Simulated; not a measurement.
Species: Fr IV. Configuration: [Hg] 6p4. All-electron calculation, Dirac Kohn-Sham, Slater X-alpha with alpha = 0.984, spin-unpolarised, spherical densities, finite nucleus; open shells are shared between the two j in proportion to 2j + 1; Fermi nuclear charge, rms radius 5.6951 fm. Program: a radial shooting solver on a logarithmic mesh with Libxc functionals. Some entries of the table are withheld. Estimate them.

orbital     occ.  eigenvalue (eV)  <r> (bohr)
1s1/2          2        -101517.8     0.01479
2s1/2          2        -18651.55     0.06134
2p1/2          2              (1)         (2)
2p3/2          4              (3)         (4)
3s1/2          2              (5)      0.1593
3p1/2          2        -4339.594      0.1499
3p3/2          4        -3670.998      0.1672
3d3/2          4        -3165.334      0.1445
3d5/2          6        -3025.258      0.1497
4s1/2          2        -1158.675      0.3481
4p1/2          2        -1021.111      0.3471
4p3/2          4        -850.8794      0.3822
4d3/2          4        -625.7295      0.3813
4d5/2          6        -593.7828      0.3921
4f5/2          6        -297.9243      0.3881
4f7/2          8        -289.9582      0.3937
5s1/2          2        -261.0397      0.7421
5p1/2          2        -209.6865      0.7779
5p3/2          4        -172.4248      0.8584
5d3/2          4         -97.1218         (6)
5d5/2          6         -91.7864         (7)
6s1/2          2         -59.3690       1.662
6p1/2    1.33333         -45.1062       1.853
6p3/2    2.66667         -38.9451       2.048

Answer. 
(1) 2p1/2 eigenvalue (eV): -17993.06
(2) 2p1/2 <r> (bohr): 0.04994
(3) 2p3/2 eigenvalue (eV): -15056.62
(4) 2p3/2 <r> (bohr): 0.05949
(5) 3s1/2 eigenvalue (eV): -4646.037
(6) 5d3/2 <r> (bohr): 0.9882
(7) 5d5/2 <r> (bohr): 1.018

Time and hardware: the run behind this needed 0.12 s on one thread (processor not recorded).
